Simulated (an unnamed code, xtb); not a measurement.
One start relaxed at several levels (xtb for GFN2-xTB, else the unnamed code in def2-TZVP; the unnamed code runs restricted): AlGaBr2, start arrangement: two intended bridges, planar ring.

```xyz
4

Al    -0.5586    -1.1840    -1.2463
Ga     0.5586     1.1840     1.2463
Br    -0.0988     1.3778    -1.2647
Br     0.0988    -1.3778     1.2647
```
Charge 0, spin multiplicity 1.

Bonds are judged by distance (1.2 times the sum of covalent radii, 1.32 for bridging hydrogen, 1.5 where pieces are held stiffly; atoms across a flat four-ring of two O, N, S or halogen bridges, and doubly bridged s-block atoms, are not joined).

```tsv
level	first stationary point	lowering from it (kcal/mol)	final structure	point group	Al–Br bonds (Å)	Br–Ga bonds (Å)	lowest mode (cm⁻¹)	rough cost (core-s, shared machine)
GFN2-xTB	minimum	0.0	network as at the start; planar, 4 bonds (1 Al with 2 neighbours, 2 Br with 2 neighbours, 1 Ga with 2 neighbours) [Al]1<-[Br][Ga]<-[Br]1	C2v	2.565	2.769	22	-
B3LYP (VWN5)-D3(BJ)	minimum	0.0	network as at the start; planar, 4 bonds (1 Al with 2 neighbours, 2 Br with 2 neighbours, 1 Ga with 2 neighbours) [Al]1<-[Br][Ga]<-[Br]1	C2v	2.651	2.718	21	200
```

GFN2-xTB: Another start of this set ends 2.94 kcal/mol lower at this level (planar, 4 bonds (1 Al with 3 neighbours, 1 Br with 1 neighbour, 1 Br with 2 neighbours, 1 Ga with 2 neighbours); Cs).
